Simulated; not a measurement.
Consider the ligand exchange at the Si–Cl bond: `C=N[SiH]([SiH3])Cl` + NH₃ → `C=N[SiH](N)[SiH3]` + HCl.

Program: an electronic-structure code. Geometries: PBE0-D4/def2-TZVP. ΔE: electronic, gas phase. CCSD(T)/CBS adds triple-zeta CCSD(T) − MP2 to the extrapolated MP2 energy (def2 sets, frozen cores). This one scheme is used for every species. DFT in def2-TZVPP. B3LYP here is the variant with VWN-RPA as its local correlation; programs differ in this. One conformer a species, not always the lowest.

```tsv
level	ΔE (kJ/mol)	difference from CCSD(T)/CBS
PBE-D4	62.0	4.0
r2SCAN-D4	61.5	3.5
PBE0-D4	60.9	2.9
B3LYP-D4	58.7	0.7
ωB97X-V	57.4	-0.6
ωB97M-V	57.8	-0.2
PBE	61.6	3.6
PBE0	60.4	2.4
HF/def2-TZVPP	56.5	-1.5
CCSD/def2-TZVPP	52.6	-5.4
CCSD(T)/def2-TZVPP	53.5	-4.5
HF/def2-QZVPP	56.1	-1.9
MP2/def2-QZVPP	59.6	1.6
SCS-MP2/def2-QZVPP	57.6	-0.4
HF/CBS(def2)	56.0	-2.0
CCSD/CBS(def2)	57.1	-0.9
CCSD(T)/CBS	58.0	0
```

Largest T1 diagnostic among the species: 0.013.

CCSD(T)/CBS has its own doubt, a few kJ/mol and more with outer-core shells, so smaller differences from it don't rank the levels.

Wall-clock times of runs on species here (2 to 13 atoms): B97M-V/def2-TZVPP single point (2 runs), 0.7 to 1.2 s each on 2 threads; CCSD(T)/def2-TZVPP single point (4 runs), 0.25 s to 4.3 min each on 2 to 4 threads. They ran on AMD EPYC 7R13 or Arm Neoverse V1 (where recorded). Some hosts were shared with other jobs. The program was a development build.
